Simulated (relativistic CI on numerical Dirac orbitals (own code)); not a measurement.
**Electric-dipole transitions in Db59+**

Calculated at this level of theory: Dirac-Coulomb-Breit CI, separate exchange-only KLI orbitals for each configuration, a model potential for QED, unscaled Slater integrals (own radial code, finite nucleus).

CI space (outside the closed core [Ar] 3d10): 4s²4p⁶4d¹⁰, 4s²4p⁶4d⁹4f, 4s²4p⁵4d¹⁰4f, 4s4p⁶4d¹⁰4f, 4s²4p⁶4d⁹5s, 4s²4p⁶4d⁹5p, 4s²4p⁶4d⁹5d, 4s²4p⁵4d¹⁰5s, 4s²4p⁶4d⁹5f, 4s²4p⁵4d¹⁰5p, 4s²4p⁶4d⁹5g, 4s²4p⁶4d⁹6s, 4s²4p⁵4d¹⁰5d, 4s4p⁶4d¹⁰5s, 4s²4p⁶4d⁹6p, 4s²4p⁵4d¹⁰5f, 4s²4p⁶4d⁹6d, 4p⁶4d¹⁰4f², 4p⁶4d⁹4f³, 4p⁵4d¹⁰4f³, 4p⁶4d⁹4f²5s, 4p⁶4d⁹4f²5p, 4p⁶4d⁹4f²5d. Double excitations out of closed p, d and f shells are left out; levels of such configurations are missing from the list, as are those of other unlisted configurations, and high levels can miss mixing partners. These lack a partner that the ground configuration has and come out too high: 4s²4p⁵4d¹⁰5s, 4s²4p⁶4d⁹5f, 4s²4p⁵4d¹⁰5p, 4s²4p⁶4d⁹5g, 4s²4p⁶4d⁹6s.

| λ vac (nm) | Lower | Upper | A (s⁻¹) | log gf | S velocity/length |
| --- | --- | --- | --- | --- | --- |
| 0.60472 | 4s²4p⁶4d¹⁰ ¹S0 [1] | 4s²4p⁵4d¹⁰5d ¹P°1 [119] | 4.32e+13 | -0.15 | 0.98 |
| 0.65550 | 4s²4p⁶4d¹⁰ ¹S0 [1] | 4s²4p⁶4d⁹5f ¹P°1 [93] | 9.66e+13 | 0.27 | 0.94 |
| 0.68972 | 4s²4p⁶4d¹⁰ ¹S0 [1] | 4s²4p⁶4d⁹5f ¹P°1 [84] | 1.38e+14 | 0.47 | 0.94 |
| 0.77922 | 4s²4p⁶4d⁹4f ³P°0 [2] | 4s²4p⁶4d⁹5g ³D1 [100] | 4.13e+13 | 0.05 | 0.94 |
| 0.77951 | 4s²4p⁶4d⁹4f ³H°5 [4] | 4s²4p⁶4d⁹5g ³H5 [106] | 1.25e+13 | 0.10 | 0.96 |
| 0.78022 | 4s²4p⁶4d⁹4f ³P°1 [3] | 4s²4p⁶4d⁹5g ³D2 [101] | 4.51e+13 | 0.31 | 0.95 |
| 0.78056 | 4s²4p⁶4d⁹4f ³F°2 [15] | 4s²4p⁶4d⁹5g ³G3 [121] | 3.49e+13 | 0.35 | 0.96 |
| 0.78106 | 4s²4p⁶4d⁹4f ³H°4 [14] | 4s²4p⁶4d⁹5g ³I5 [116] | 8.94e+13 | 0.95 | 0.97 |
| 0.78162 | 4s²4p⁶4d⁹4f ³D°2 [5] | 4s²4p⁶4d⁹5g ³F3 [103] | 4.99e+13 | 0.50 | 0.96 |
| 0.78176 | 4s²4p⁶4d⁹4f ³F°2 [15] | 4s²4p⁶4d⁹5g ³D3 [118] | 3.83e+13 | 0.39 | 0.96 |
| 0.78218 | 4s²4p⁶4d⁹4f ³H°5 [4] | 4s²4p⁶4d⁹5g ³I6 [102] | 8.91e+13 | 1.03 | 0.97 |
| 0.78226 | 4s²4p⁶4d⁹4f ³P°1 [3] | 4s²4p⁶4d⁹5g ³D1 [100] | 4.66e+13 | 0.11 | 0.94 |
| 0.78285 | 4s²4p⁶4d⁹4f ³F°3 [6] | 4s²4p⁶4d⁹5g ³G4 [105] | 6.15e+13 | 0.71 | 0.97 |
| 0.78305 | 4s²4p⁶4d⁹4f ³G°4 [7] | 4s²4p⁶4d⁹5g ³H5 [106] | 7.57e+13 | 0.88 | 0.97 |
| 0.78330 | 4s²4p⁶4d⁹4f ³G°4 [7] | 4s²4p⁶4d⁹5g ³G4 [105] | 2.24e+13 | 0.27 | 0.96 |
| 0.78369 | 4s²4p⁶4d⁹4f ³G°3 [16] | 4s²4p⁶4d⁹5g ³H4 [124] | 7.80e+13 | 0.81 | 0.97 |
| 0.78374 | 4s²4p⁶4d⁹4f ³D°2 [5] | 4s²4p⁶4d⁹5g ³D2 [101] | 3.68e+13 | 0.23 | 0.94 |
| 0.78385 | 4s²4p⁶4d⁹4f ³F°3 [6] | 4s²4p⁶4d⁹5g ³F3 [103] | 3.11e+13 | 0.30 | 0.95 |
| 0.79384 | 4s²4p⁶4d⁹4f ³P°2 [17] | 4s²4p⁶4d⁹5g ³G3 [121] | 4.87e+13 | 0.51 | 0.95 |
| 0.79507 | 4s²4p⁶4d⁹4f ³P°2 [17] | 4s²4p⁶4d⁹5g ³D3 [118] | 3.71e+13 | 0.39 | 0.94 |
| 0.79510 | 4s²4p⁶4d⁹4f ¹D°2 [9] | 4s²4p⁶4d⁹5g ¹F3 [107] | 6.64e+13 | 0.64 | 0.96 |
| 0.79562 | 4s²4p⁶4d⁹4f ³H°6 [8] | 4s²4p⁶4d⁹5g ³I7 [104] | 9.07e+13 | 1.11 | 0.97 |
| 0.79599 | 4s²4p⁶4d⁹4f ³H°5 [18] | 4s²4p⁶4d⁹5g ³I6 [122] | 9.04e+13 | 1.05 | 0.97 |
| 0.79657 | 4s²4p⁶4d⁹4f ³F°3 [19] | 4s²4p⁶4d⁹5g ³F4 [126] | 7.78e+13 | 0.82 | 0.96 |
| 0.79686 | 4s²4p⁶4d⁹4f ³F°4 [10] | 4s²4p⁶4d⁹5g ³G5 [108] | 7.58e+13 | 0.90 | 0.97 |
| 0.79699 | 4s²4p⁶4d⁹4f ³G°4 [20] | 4s²4p⁶4d⁹5g ³H5 [127] | 8.34e+13 | 0.94 | 0.97 |
| 0.79775 | 4s²4p⁶4d⁹4f ³G°5 [11] | 4s²4p⁶4d⁹5g ³H6 [109] | 8.12e+13 | 1.00 | 0.97 |
| 0.79806 | 4s²4p⁶4d⁹4f ³D°3 [12] | 4s²4p⁶4d⁹5g ¹G4 [110] | 7.04e+13 | 0.78 | 0.97 |
| 0.80360 | 4s²4p⁶4d⁹4f ¹P°1 [21] | 4s²4p⁶4d⁹5g ¹D2 [125] | 5.70e+13 | 0.44 | 1.04 |
| 0.80361 | 4s²4p⁶4d⁹4f ³D°1 [13] | 4s²4p⁶4d⁹5g ¹D2 [111] | 5.89e+13 | 0.46 | 0.99 |
| 1.3473 | 4s²4p⁶4d⁹4f ³P°2 [17] | 4s²4p⁵4d¹⁰4f ³D3 [40] | 1.08e+13 | 0.31 | 0.90 |
| 1.3505 | 4s²4p⁶4d⁹4f ³H°5 [18] | 4s²4p⁵4d¹⁰4f ³G4 [41] | 1.99e+13 | 0.69 | 0.95 |
| 1.3519 | 4s²4p⁶4d⁹4f ³H°4 [14] | 4s²4p⁵4d¹⁰4f ³G3 [38] | 2.08e+13 | 0.60 | 0.95 |
| 1.3624 | 4s²4p⁶4d⁹4f ³F°3 [19] | 4s²4p⁵4d¹⁰4f ³D3 [40] | 1.15e+13 | 0.35 | 0.95 |
| 1.5388 | 4s²4p⁵4d¹⁰4f ³G5 [26] | 4s4p⁶4d¹⁰4f ³F°4 [65] | 1.40e+13 | 0.65 | 0.97 |
| 1.5393 | 4s²4p⁵4d¹⁰4f ³G4 [23] | 4s4p⁶4d¹⁰4f ³F°3 [57] | 1.45e+13 | 0.56 | 0.97 |
| 2.4165 | 4s²4p⁶4d¹⁰ ¹S0 [1] | 4s²4p⁶4d⁹4f ¹P°1 [21] | 1.21e+13 | 0.50 | 0.71 |
| 2.8390 | 4s²4p⁶4d⁹4f ³H°5 [4] | 4s²4p⁵4d¹⁰4f ³G4 [23] | 3.02e+12 | 0.52 | 0.89 |
| 2.8412 | 4s²4p⁶4d⁹4f ³H°6 [8] | 4s²4p⁵4d¹⁰4f ³G5 [26] | 2.92e+12 | 0.59 | 0.89 |
| 2.8448 | 4s²4p⁶4d⁹4f ³G°5 [11] | 4s²4p⁵4d¹⁰4f ³F4 [28] | 2.18e+12 | 0.38 | 0.88 |
| 2.8508 | 4s²4p⁶4d⁹4f ³G°4 [7] | 4s²4p⁵4d¹⁰4f ³F3 [25] | 2.39e+12 | 0.31 | 0.88 |
| 3.1624 | 4s²4p⁶4d⁹5p ³F°2 [36] | 4s²4p⁶4d⁹5d ³G3 [69] | 3.94e+12 | 0.62 | 1.03 |
| 3.1692 | 4s²4p⁶4d⁹5p ³F°3 [33] | 4s²4p⁶4d⁹5d ³G4 [54] | 3.89e+12 | 0.72 | 1.03 |
| 3.6105 | 4s²4p⁶4d⁹5s ³D3 [30] | 4s²4p⁶4d⁹5p ³F°4 [42] | 2.59e+12 | 0.66 | 1.04 |
| 6.3999 | 4s²4p⁶4d⁹5p ³F°4 [42] | 4s²4p⁶4d⁹5d ³G5 [59] | 6.63e+11 | 0.65 | 1.07 |

Terms are leading LS components. Brackets give the number of a level in order of energy, since labels repeat. The list gives strong lines, with weight on those to low levels, among the lowest 400 of 2658 levels, so that lines to higher ones, which can be the strongest, are missing. Levels whose partners in the same complex of configurations lie outside the list can be far off, and so can their lines. Rates are taken at the computed energies, electric ones in the length gauge. A velocity-to-length ratio far from 1 marks an uncertain rate.

At this charge energies of transitions that change n are usually good to better than 1 %, and those within a shell (Δn = 0) to a few per cent.

LS names give the leading component of a level, which can be under half, so a name can repeat, a term be missing and a line seem to break the LS rules.

Run time: the calculation behind this took 3.3 s on one thread of Arm Neoverse V2. The host was shared with other jobs.
